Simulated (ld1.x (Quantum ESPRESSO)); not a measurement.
# Pseudopotential generation for gadolinium (Gd): ultrasoft, LDA (PZ), fully relativistic.

```json
{
  "Element": "gadolinium",
  "Generator": "ld1.x (Quantum ESPRESSO) 7.5",
  "Type": "ultrasoft",
  "Functional": "LDA (PZ)",
  "Relativity": "fully relativistic",
  "Frozen core": "[Kr] 4d10 5s2",
  "Valence charge": "16",
  "Reference configuration": "4f6.5 5p6 5d1.5 6s2 6p0",
  "Partial waves": "6s (bound): rcut 2.80, rcutus 3.20 bohr; 6s channel at 1.2 Ry: rcut 2.80, rcutus 3.20 bohr; 5p (bound): rcut 2.35, rcutus 3.15 bohr; 6p (bound, empty): rcut 2.35, rcutus 3.15 bohr; 5d (bound): rcut 2.05, rcutus 2.20 bohr; 5d channel at 0.2 Ry: rcut 2.05, rcutus 2.20 bohr; 4f (bound): rcut 1.15, rcutus 1.45 bohr; 4f channel at -0.4 Ry: rcut 1.15, rcutus 1.45 bohr",
  "Local potential": "all-electron potential smoothed inside 1.25 bohr (lloc = -1)",
  "Core correction": "a·sin(br)/r model core inside 1.35 bohr",
  "Augmentation charge": "built from norm-conserving waves at rcut, not smoothed further"
}
```

Open shells are filled in proportion to 2j + 1 (rel_dist='average').

All-electron outer shells of the reference configuration (LDA (PZ), scalar-relativistic, ld1.x):

```json
{"shell": "4d", "level (eV)": "-151.34", "outermost node (bohr)": "0.27", "outermost maximum (bohr)": "0.56"}
{"shell": "5s", "level (eV)": "-51.68", "outermost node (bohr)": "0.65", "outermost maximum (bohr)": "1.18"}
{"shell": "5p", "level (eV)": "-28.78", "outermost node (bohr)": "0.70", "outermost maximum (bohr)": "1.34"}
{"shell": "4f", "level (eV)": "-12.11", "outermost node (bohr)": "–", "outermost maximum (bohr)": "0.56"}
{"shell": "6s", "level (eV)": "-4.44", "outermost node (bohr)": "1.59", "outermost maximum (bohr)": "3.29"}
{"shell": "5d", "level (eV)": "-3.22", "outermost node (bohr)": "0.79", "outermost maximum (bohr)": "1.90"}
{"shell": "6p", "level (eV)": "-1.43", "outermost node (bohr)": "1.89", "outermost maximum (bohr)": "4.44"}
```

Does the generator finish with these settings?

No. ld1.x (Quantum ESPRESSO) 7.5 stopped with "run_pseudo: Errors in PS-KS equation": the pseudo-atom solver did not find the valence states with the expected number of nodes, which is the usual sign of a ghost state. Before that it printed "Warning: n=1, l=0 expected 0 nodes, found 1".

The run behind this lasted 1.7 s of wall time on one thread (processor not recorded).
